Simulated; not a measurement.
`N[CH2][GeH2][NH2]` + H₂ → `N[CH2][GeH3]` + NH₃  (hydrogenolysis of a Ge–N bond)

Calculated with an electronic-structure code (gas phase, PBE0-D4/def2-TZVP geometries, no zero-point term in ΔE). CBS: MP2 limit from def2 TZ/QZ plus the TZ coupled-cluster correction, frozen cores. This one scheme is used for every species. Functionals use def2-TZVPP. For Ge outer-core shells are correlated without core-valence functions, which leaves a few kJ/mol of doubt a bond. Scalar relativity is left out up to krypton. Each species was taken in one conformer, which may not be the lowest.

`N[CH2][GeH2][NH2]`:

Cartesian coordinates in Å:
```
N 0.674 -1.883 -0.571
C 0.263 -0.880 0.400
Ge 0.017 0.848 -0.517
N -0.770 2.160 0.514
H 0.868 -2.772 -0.127
H -0.053 -2.046 -1.256
H 1.063 -0.743 1.132
H -0.650 -1.121 0.966
H -0.914 0.617 -1.725
H 1.375 1.404 -0.974
H -0.193 2.494 1.274
H -1.679 1.921 0.883
```

H₂:

Cartesian coordinates in Å:
```
H 0.151 -0.029 -0.340
H -0.151 0.029 0.340
```

`N[CH2][GeH3]`:

Z-matrix (Å, degrees):
```
C
Ge 1 1.966
N 1 1.455 2 109.9
H 1 1.093 2 106.8 3 118.0
H 1 1.100 2 108.8 3 -126.9
H 2 1.540 1 110.4 3 173.0
H 2 1.542 1 108.9 3 53.8
H 2 1.536 1 110.6 3 -65.7
H 3 1.013 1 111.1 2 176.9
H 3 1.012 1 111.0 2 -64.1
```

NH₃:

Z-matrix (Å, degrees):
```
N
H 1 1.013
H 1 1.013 2 107.1
H 1 1.013 2 107.1 3 -114.5
```

| level | ΔE (kJ/mol) |
| --- | --- |
| ωB97X-V | -21.2 |
| ωB97M-V | -21.5 |
| PBE | -26.7 |
| r2SCAN | -21.7 |
| PBE0 | -28.6 |
| HF/def2-TZVPP | -32.6 |
| HF/def2-QZVPP | -33.0 |
| CCSD/CBS(def2) | -23.1 |

Task: What does CCSD(T)/CBS give? (Best estimate.)

Result: The calculation gave: -19.5 kJ/mol. The listed levels differ from it by -1.7, -2.0, -7.2, -2.2, -9.1, -13.1, -13.5, -3.6 kJ/mol.

Largest T1 diagnostic among the species: 0.010.

In def2-TZVPP, CCSD(T) changes the Hartree–Fock value by +13.4 kJ/mol (the triples alone add +3.5 kJ/mol) and MP2 changes it by +19.8 kJ/mol. The D4 term adds +6.6 kJ/mol with B3LYP and +3.7 kJ/mol with PBE0; it sums over pairs of atoms, weighted by their polarisabilities, and B3LYP, whose exchange is more repulsive, gets the larger term.

B3LYP here is the variant with VWN-RPA as its local correlation; programs differ in this.

CCSD(T)/CBS has its own doubt, a few kJ/mol and more with outer-core shells, so smaller differences from it don't rank the levels.

Wall-clock times of runs on species here (2 to 12 atoms): B97M-V/def2-TZVPP single point (3 runs), 0.15 to 8 s each on 2 threads; wB97X-V/def2-TZVPP single point (4 runs), 0.15 to 8.5 s each on 2 to 4 threads; CCSD(T)/def2-QZVPP single point (2 runs), 0.15 to 10 s each on 2 threads; PBE0-D4/def2-TZVP vibrational analysis (3 runs), 0.15 s to 2 min each on 2 threads; PBE0-D4/def2-TZVP relaxation (4 runs), 0.15 to 31 s each on 2 to 4 threads; CCSD(T)/def2-TZVPP single point (4 runs), 0.1 s to 3.8 min each on 2 to 4 threads. They ran on various AMD EPYC, Arm Neoverse and Intel Xeon processors (where recorded). Some hosts were shared, and the program was a development build.
